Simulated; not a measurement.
The same redistribution along the group Mg, Zn, Cd.

Gas-phase electronic energies from the program, PBE0-D4/def2-TZVP geometries. CBS: MP2 limit from def2 TZ/QZ plus the TZ coupled-cluster correction, frozen cores. This one scheme is used for every species. DFT in def2-TZVPP. Elements past krypton have def2 core potentials. For Br, Cd, Mg outer-core shells are correlated without core-valence functions, which leaves a few kJ/mol of doubt a bond. Scalar relativity is left out up to krypton.

```
                                               reaction  LDA (SPW92) (eV)  CCSD/CBS(def2) (eV)  HF/CBS(def2) (eV)  ωB97X-V (eV)  CCSD(T)/CBS(def2) (eV)
`[CH3][Mg][Br]` + `F[Si]Cl` → `[F][Mg][Br]` + `C[Si]Cl`              0.08                -0.05              -0.09         -0.04                   -0.03
`[CH3][Zn][Br]` + `F[Si]Cl` → `[F][Zn][Br]` + `C[Si]Cl`              1.30                 1.08               0.96          1.15                    1.10
`[CH3][Cd][Br]` + `F[Si]Cl` → `[F][Cd][Br]` + `C[Si]Cl`              1.59                 1.41               1.28          1.40                    1.44
```

Largest T1 diagnostic: 0.014, for `F[Si]Cl`.

Wall-clock times of runs on species here (3 to 6 atoms): PBE0-D4/def2-TZVPP single point (8 runs), 0.86 to 4.4 s each; PBE0-D4/def2-TZVP vibrational analysis (8 runs), 9.5 s to 1.8 min each. They ran on 2 to 4 threads of various AMD EPYC and Arm Neoverse processors (where recorded). Some hosts were shared, and the program was a development build.
